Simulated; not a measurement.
C3H9F3GaP⁻ (relaxed from a model of Ga(PF3)Me3, whose bonding it doesn't keep). Charge -1, multiplicity 2. Geometry PBE-D4/def2-SVP, that of the neutral singlet; atoms count from 1.

```csv
atom,x (Å),y (Å),z (Å)
Ga1,-0.210,0.694,0.237
P2,1.288,-2.427,-0.836
F3,0.561,-1.065,-1.414
F4,0.031,-2.959,0.031
F5,1.041,-3.328,-2.151
C6,1.057,-0.048,1.596
H7,1.009,0.589,2.506
H8,2.113,-0.031,1.256
H9,0.796,-1.078,1.916
C10,-2.086,0.041,0.240
H11,-2.604,0.379,1.163
H12,-2.106,-1.068,0.244
H13,-2.668,0.405,-0.630
C14,0.366,2.232,-0.879
H15,-0.121,2.218,-1.875
H16,1.465,2.263,-1.019
H17,0.067,3.182,-0.385
```

The highest occupied level of the charge -1 doublet lies above zero (up to 2.82 eV). By energy differences it is unbound by 1.06 eV (vertical, to the charge 0 singlet, at PBE0-D4/def2-SVP) and held by the finite basis. In the doublet geometry the species has come apart into loosely held pieces.

Estimate the Mulliken populations from the PBE0/def2-SVP orbitals of the program.


| atom | charge (e) | spin (α − β) |
| --- | --- | --- |
| Ga1 | 0.20 | 0.49 |
| P2 | 0.64 | 0.54 |
| F3 | -0.32 | -0.01 |
| F4 | -0.37 | 0.01 |
| F5 | -0.38 | 0.01 |
| C6 | -0.35 | -0.02 |
| H7 | 0.02 | 0.00 |
| H8 | 0.03 | 0.00 |
| H9 | 0.03 | 0.01 |
| C10 | -0.32 | -0.02 |
| H11 | 0.02 | 0.00 |
| H12 | 0.04 | 0.01 |
| H13 | 0.02 | 0.00 |
| C14 | -0.32 | -0.02 |
| H15 | 0.02 | 0.00 |
| H16 | 0.03 | 0.00 |
| H17 | 0.02 | 0.00 |
Mulliken values and Mayer orders depend strongly on the basis.

Where does the spin sit?

Summed by element: Ga 0.49, P 0.54, F 0.01, C -0.07, H 0.03, of 1 unpaired in all. Largest on single atoms: P2 0.54, Ga1 0.49, C10 -0.02.

And the Mayer bond orders between bonded heavy atoms (over 0.3)?

Ga1–C6 0.91 (2.00 Å); Ga1–C10 0.92 (1.99 Å); Ga1–C14 0.91 (1.99 Å); P2–F3 0.74 (1.65 Å); P2–F4 0.86 (1.62 Å); P2–F5 0.90 (1.61 Å). Values over 0.3 also appear between atoms too far apart for a bond (Ga1–P2 0.42 at 3.62 Å); they arise where an orbital or an unpaired electron spreads over both atoms.
